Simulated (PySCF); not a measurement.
**Structure elucidation problem**

The spectra below were simulated for a compound C$_{6}$H$_{10}$O$_{3}$Si.

1H NMR (600 MHz, computed): δ 7.92 (s, 1H), 4.34 (s, 3H), 2.38 (s, 3H), 2.09 (m, 1H), 1.96 (m, 1H), 1.07 (m, 1H).

13C{1H} NMR (computed): δ 205.1 (C), 170.7 (CH), 56.7 (C), 36.0 (CH3), 33.8 (CH), 21.5 (CH2).

Computational details: geometry from GFN2-xTB, PBE0/pcSseg-1 with gauge-including orbitals, in PySCF 2.14.0 with density-fitted response routines (one computed conformer, no relativistic terms, fast rotation and ring inversion assumed for equivalent nuclei, no solvent).

References, each an isolated molecule treated in the same way: 1H (σ = 31.72 ppm), 13C (σ = 186.93 ppm) vs TMS.

Choose the structure that fits.
A. C[SiH](C)/C=C/C(=O)OC=O
B. C#C[C@@H]1C[C@H]1O[Si](C)(O)O
C. CO[SiH](OC)c1ccco1
D. CC(=O)[C@@H]1C[C@]1([SiH3])OC=O

Results:

D. 

1. The formula gives 3 degrees of unsaturation (1 ring in the answer).
2. 6 carbon signals for 6 carbons: no two carbons are equivalent.
3. Carbon types of the structure: 2 × C, 2 × CH, 1 × CH2, 1 × CH3, leaving 3 H on heteroatoms.
4. δC 205.1: ketone carbonyl carbon; the double bond to the heteroatom, with no lone-pair donor beside it, deshields it most.
5. δC 170.7: ester carbonyl carbon; lone-pair donation from the attached heteroatom keeps it upfield of a ketone carbonyl.
6. δC 56.7, 33.8, 21.5: three-membered-ring carbon.
7. δC 36.0: methyl carbon α to a carbonyl; α to the electron-withdrawing carbonyl group.
8. δH 2.38: hydrogen on a methyl carbon α to a carbonyl; α to C=O.

The others: CO[SiH](OC)c1ccco1 would give 5 carbon signals, not 6; C#C[C@@H]1C[C@H]1O[Si](C)(O)O has carbons computed at 89.9, 70.9, 57.3, 19.0, 11.2, -3.9, with a different DEPT pattern; C[SiH](C)/C=C/C(=O)OC=O would give 5 carbon signals, not 6.

Shifts are as computed. Against solution values, carbons near 30 ppm lie about +3 ppm off and those near 130 ppm about +5 ppm. Of 1211 compounds with measured shifts, 218 miss one by over three times the rms of a fit or turn the order of signals round; such compounds aren't used in these exercises. Multiplicities follow the n + 1 count of equivalent neighbours, as no J values were calculated; m marks all less simple cases, F and P coupling included.

Time and hardware: 4 timed runs behind this (PBE0/pcSseg-1 NMR shielding; inputs of 20 atoms) needed 54 s to 2 min of wall time each, on one thread of various Arm Neoverse and Intel Xeon processors. The hosts were shared with other jobs.
